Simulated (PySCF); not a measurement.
Field gradients at the hydrogen positions

Species: C6H8N2OSi.
Numbering: `[N:1]#[C:2][CH2:3][CH2:4][c:5]1[cH:6][n:7][o:8][c:9]1[SiH3:10]` (hydrogens: H11, H12 on C3; H13, H14 on C4; H15 on C6; H16, H17, H18 on Si10)

Structure used (GFN2-xTB), in Å, numbered top down from 1:
```xyz
18
C6H8N2OSi angstrom
N      0.721   -1.713    2.043
C      1.308   -1.232    1.188
C      2.007   -0.621    0.088
C      1.010   -0.232   -1.021
C      0.022    0.764   -0.519
C      0.166    2.171   -0.477
N     -0.879    2.731    0.062
O     -1.731    1.736    0.393
C     -1.210    0.547    0.055
Si    -2.249   -0.969    0.462
H      2.529    0.268    0.456
H      2.747   -1.327   -0.297
H      0.487   -1.126   -1.366
H      1.569    0.193   -1.858
H      0.983    2.771   -0.826
H     -2.251   -1.157    1.906
H     -1.645   -2.098   -0.246
H     -3.591   -0.701   -0.057
```

Level: PBE0/pcSseg-1 (PySCF, non-relativistic); Q(2H) = 0.00286 b; rigid geometry, the same for H and D, with no vibrational averaging.

Question: Rank these positions by the coupling χzz of a deuteron there, largest first.
A. H14 (methylene hydrogen)
B. H18 (Si–H hydrogen)
C. H15 (aromatic hydrogen)

Answer: C (230 kHz), A (202 kHz), B (108 kHz).

Question: Give the electric field gradient Vzz (the principal value of largest size), its asymmetry and the 2H coupling at each hydrogen.

Answer: 
```csv
atom,bonded to,bond length (Å),Vzz (au),η,χzz (kHz)
H11,C3,1.094,0.2945,0.03,198
H12,C3,1.093,0.2968,0.03,199
H13,C4,1.092,0.2980,0.02,200
H14,C4,1.092,0.3001,0.02,202
H15,C6,1.072,0.3420,0.06,230
H16,Si10,1.456,0.1662,0.03,112
H17,Si10,1.463,0.1628,0.05,109
H18,Si10,1.463,0.1612,0.01,108
```

Question: Average by the element that carries the hydrogen.

Answer: on C: 206 kHz over 5 positions, mean bond length 1.089 Å; on Si: 110 kHz over 3 positions, mean bond length 1.461 Å.

Isolated species at its GFN2-xTB geometry (one conformer only). GFN2-xTB bond lengths can be off by several hundredths of an ångström, more for odd bonds, and the gradients follow them. The basis is small and wasn't made for field gradients, so the couplings can be 20 % off.

Timing: the PBE0/pcSseg-1 NMR shielding run behind this (18 atoms in its input) needed 76 s on one thread of Arm Neoverse N1, with a peak memory of 1 GiB. The host was shared with other jobs, which can slow a run.
